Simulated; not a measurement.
Molecule: sum formula AlHBr2, net charge 0, singlet state. SMILES: [Br][AlH][Br]

Atoms: Br1, Al2, Br3, H4. Bonds: Br1-Al2, Al2-Br3, Al2-H4.

Optimised bond lengths (Å) and angles (degrees) at several levels: PBE/def2-TZVP with the program; PBE0/def2-TZVP with the program; wB97X-V/def2-TZVP with the program.

```json
[
 {"coordinate": "Br1-Al2", "PBE/def2-TZVP": "2.259", "PBE0/def2-TZVP": "2.242", "wB97X-V/def2-TZVP": "2.238"},
 {"coordinate": "Al2-Br3", "PBE/def2-TZVP": "2.259", "PBE0/def2-TZVP": "2.242", "wB97X-V/def2-TZVP": "2.238"},
 {"coordinate": "Al2-H4", "PBE/def2-TZVP": "1.576", "PBE0/def2-TZVP": "1.566", "wB97X-V/def2-TZVP": "1.562"},
 {"coordinate": "Br1-Al2-Br3", "PBE/def2-TZVP": "118.8", "PBE0/def2-TZVP": "118.6", "wB97X-V/def2-TZVP": "118.3"},
 {"coordinate": "Br1-Al2-H4", "PBE/def2-TZVP": "120.6", "PBE0/def2-TZVP": "120.7", "wB97X-V/def2-TZVP": "120.9"}
]
```
